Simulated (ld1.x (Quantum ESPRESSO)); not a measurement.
# Logarithmic derivatives: actinium, TM

* Element: actinium (Ac)
* Generator: ld1.x (Quantum ESPRESSO) 7.5
* Type: norm-conserving Troullier–Martins (Kleinman–Bylander form)
* Functional: PBE
* Relativity: scalar-relativistic
* Frozen core: [Xe] 4f14 5d10
* Valence charge: 11
* Reference configuration: 5f0 6s2 6p6 6d1 7s1.5 7p0.5
* Partial waves: 6s (bound): rc 1.90 bohr; 6p (bound): rc 2.50 bohr; 5f (bound, empty): rc 1.65 bohr; 6d (bound): rc 4.20 bohr
* Local potential: the d channel
* Core correction: a·sin(br)/r model core, default radius (core density twice the valence density)

Occupied shells without a wave of their own: 7p, 7s. They enter only through the test configuration that unscreens the potential, and ld1.x also counts them in the model core charge.

The phase is arctan(r·u′/u) with u = r·R(r), unwrapped; energies in Ry, scanned from -5 to 5 Ry. A pole is an energy at which the radial function vanishes at the test radius. The pseudo phase is shifted by a multiple of π to meet the all-electron one at the reference energy, and phase errors are pseudo minus all-electron; the curves can meet again beyond the range given. Levels narrower than the energy grid can be missing from the lists of poles.

```
channel  radius (bohr)  reference energy (Ry)  poles, all-electron      poles, pseudo  unbroken range about the reference energy with phases within 0.05 rad  phase error 1 Ry above the reference energy (rad)
      s           4.56                  -3.03           0.23, 3.25  -0.05, 1.44, 4.48                                                             below -0.7                                             -0.000
      p           4.56                  -1.53    -1.51, 0.98, 4.29  -1.51, 0.91, 3.73                                                             below -0.1                                             -0.003
      d           4.56                  -0.20           0.01, 2.27         0.01, 2.18                                                              below 0.8                                             -0.033
      f           4.56                  -0.04    -0.00, 1.62, 4.33  -0.00, 1.70, 4.90                                                              below 0.6                                             +0.044
```

The potential misses its own reference levels by up to 0.9 eV. ld1.x takes every shell without a wave as core, so the model core holds the 7p, 7s electrons as well and exchange and correlation see them twice. This cancels in the reference configuration, but the file is broken for other ones, and its errors say nothing about a proper core correction.

Phases in the p channel:

```json
{"E (Ry)": "-5.00", "all-electron": "1.469", "pseudo": "1.469"}
{"E (Ry)": "-4.48", "all-electron": "1.462", "pseudo": "1.463"}
{"E (Ry)": "-3.96", "all-electron": "1.455", "pseudo": "1.455"}
{"E (Ry)": "-3.44", "all-electron": "1.445", "pseudo": "1.445"}
{"E (Ry)": "-2.92", "all-electron": "1.433", "pseudo": "1.433"}
{"E (Ry)": "-2.40", "all-electron": "1.415", "pseudo": "1.415"}
{"E (Ry)": "-1.88", "all-electron": "1.383", "pseudo": "1.383"}
{"E (Ry)": "-1.36", "all-electron": "-1.752", "pseudo": "-1.752"}
{"E (Ry)": "-0.84", "all-electron": "-1.849", "pseudo": "-1.849"}
{"E (Ry)": "-0.32", "all-electron": "-2.119", "pseudo": "-2.128"}
{"E (Ry)": "0.20", "all-electron": "-4.131", "pseudo": "-4.185"}
{"E (Ry)": "0.72", "all-electron": "-4.638", "pseudo": "-4.657"}
{"E (Ry)": "1.24", "all-electron": "-4.767", "pseudo": "-4.790"}
{"E (Ry)": "1.76", "all-electron": "-4.890", "pseudo": "-4.963"}
{"E (Ry)": "2.28", "all-electron": "-5.361", "pseudo": "-6.638"}
{"E (Ry)": "2.80", "all-electron": "-7.490", "pseudo": "-7.679"}
{"E (Ry)": "3.32", "all-electron": "-7.738", "pseudo": "-7.803"}
{"E (Ry)": "3.84", "all-electron": "-7.814", "pseudo": "-7.865"}
{"E (Ry)": "4.36", "all-electron": "-7.859", "pseudo": "-7.926"}
{"E (Ry)": "4.88", "all-electron": "-7.900", "pseudo": "-8.048"}
```

Cost: the run behind this took 3.9 s on one thread (processor not recorded).
